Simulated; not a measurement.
Reactions of `CCC1=CCCC1`.

Calculated with an electronic-structure code (gas phase, PBE0-D4/def2-TZVP geometries, no zero-point term in ΔE). CCSD(T)/CBS is the MP2 limit (def2-TZVPP, def2-QZVPP) plus CCSD(T) − MP2 in def2-TZVPP, frozen cores. This one scheme is used for every species, atoms too. For atomizations the MP2-based limit and the directly extrapolated one differ by several kJ/mol either way, and by 10 to 25 for some Ge, Se and Sn compounds, so smaller differences from it don't rank the levels. Functionals use def2-TZVPP. No spin–orbit coupling; open shells (•) take unrestricted orbitals. Spin–orbit coupling would lower the free atoms: a little for C. Elements past krypton have def2 core potentials. Bonds to Ge, Hf, Se are less sure, by a few kJ/mol each and by 10 to 20 or more in all where they break to atoms, as the def2 sets lack core-valence functions. Scalar relativity is left out up to krypton. Each species was taken in one conformer, which may not be the lowest. Close contacts that the SMILES don't draw, and that count in the energies: H···Hf 2.67 Å in `CC[Se][Hf]([Cl])([Cl])[Cl]`.

```tsv
reaction	HF/CBS(def2) (kJ/mol)	ωB97X-V (kJ/mol)
`CCC1=CCCC1` → 7 C• + 12 H•	6059	8015
`CCC1=CCCC1` + `C=C1N[SiH2]1` → `C=C1[SiH2]N1C` + `CC1=CCCC1`	9	12
`CCC1=CCCC1` + H₂ → `C1=CCCC1` + `CC`	-72	-46
`CCC1=CCCC1` → `CCC1C=CCC1`	10	9
`CCC1=CCCC1` → `C=C1CCCCC1`	-9	-12
`CCC1=CCCC1` → `C[C@@]12CCC[C@@H]1C2`	40	10
`CCC1=CCCC1` + `[SiH3][NH][GeH3]` → `C[N]([SiH3])[GeH3]` + `CC1=CCCC1`	42	37
`CCC1=CCCC1` → `CC=C1CCCC1`	8	4
`CCC1=CCCC1` → `C1C[C@H]2CC[C@@H]1C2`	-12	-48
`CCC1=CCCC1` + `[Cl][Hf]([Cl])([Cl])[SeH]` → `CC[Se][Hf]([Cl])([Cl])[Cl]` + `C1=CCCC1`	30	18
```

Q: Give the CCSD(T)/CBS values in the same order. (Estimate.)

A: The calculation gave: 7996, 16, -44, 7, -13, 23, 39, 5, -40, 11 kJ/mol.

Largest T1 diagnostic: 0.014, for `C=C1N[SiH2]1`.

Wall-clock times of runs on species here (2 to 19 atoms): PBE0-D4/def2-TZVPP single point (16 runs), 0.05 to 20 s each on 2 to 4 threads, plus one NVIDIA H100 GPU for 8 of the runs; CCSD(T)/def2-QZVPP single point (2 runs), 0.15 s to 4.8 min each on 2 threads. They ran on various AMD EPYC and Arm Neoverse processors (where recorded). Some hosts and some GPUs were shared, so the times are rough. The program was a development build.
